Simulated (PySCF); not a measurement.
Precursor series W OH-CH3. Isolated molecules, 0 K electronic values unless said otherwise. One relaxed conformer stands for each flexible species; it need not be the lowest.

The HOMO from two functionals at the same geometries (BP86-D3(BJ)/def2-SVP), both in PySCF: PBE-D3(BJ)/def2-TZVP and TPSSh-D3(BJ)/def2-TZVP. 

```tsv
species	PBE-D3(BJ)/def2-TZVP (eV)
0 of 6 OH replaced by CH3 ([W(OH)6])	-7.12
1 of 6 OH replaced by CH3	-6.55
2 of 6 OH replaced by CH3 ([W(OH)4(CH3)2])	-6.22
3 of 6 OH replaced by CH3 ([W(OH)3(CH3)3])	-6.25
5 of 6 OH replaced by CH3 ([W(OH)(CH3)5])	-5.99
6 of 6 OH replaced by CH3 ([W(CH3)6])	-5.86
```

Task: What does TPSSh-D3(BJ)/def2-TZVP give for each?

Result: 
- 0 of 6 OH replaced by CH3 ([W(OH)6]): -7.89
- 1 of 6 OH replaced by CH3: -7.21
- 2 of 6 OH replaced by CH3 ([W(OH)4(CH3)2]): -6.83
- 3 of 6 OH replaced by CH3 ([W(OH)3(CH3)3]): -6.83
- 5 of 6 OH replaced by CH3 ([W(OH)(CH3)5]): -6.54
- 6 of 6 OH replaced by CH3 ([W(CH3)6]): -6.40
Over these rows, drawn at random from the members with no instability flagged (it was tested for open shells, ions and some series alone), PBE minus TPSSh-D3(BJ): mean +0.62 eV, from +0.54 eV to +0.76 eV.
